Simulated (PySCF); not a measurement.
**Po⁵⁴⁺ (polonium, charge +54) across methods**

[Ar] 3d10 4s2, closed-shell 1S. Calculation: PySCF 2.14, in an even-tempered Gaussian basis (18 s from 7.7 bohr⁻², ratio 2.5; 14 p from 10 bohr⁻², ratio 2.5; 7 d from 18 bohr⁻², ratio 2.5; 4 f from 45 bohr⁻², ratio 2.7; 4 g from 67 bohr⁻², ratio 2.7); the spin-free X2C one-electron Hamiltonian (Gaussian nucleus).

```csv
method,E (hartree),mean ε 3p (eV),mean ε 3d (eV),mean ε 4s (eV),Σ⟨r²⟩ (bohr²),⟨S²⟩
r2SCAN,-19914.23,-6280.7,-5588.5,-3420.0,0.8059,0.000
PBE,-19914.34,-6264.4,-5580.1,-3421.8,0.8054,0.000
LDA,-19900.39,-6262.1,-5579.4,-3421.9,0.8059,0.000
M06-L,-19913.69,-6283.8,-5590.2,-3420.0,0.8054,0.000
UHF,-19911.31574,-6375.3,-5663.8,-3444.3,0.8059,0.000
PBE0,-19914.00,-6292.7,-5601.6,-3427.7,0.8055,0.000
PW91,-19915.80,-6265.0,-5580.6,-3422.4,0.8053,0.000
```

Spin-orbit coupling, which splits the p, d and f shells strongly at this Z, is absent.
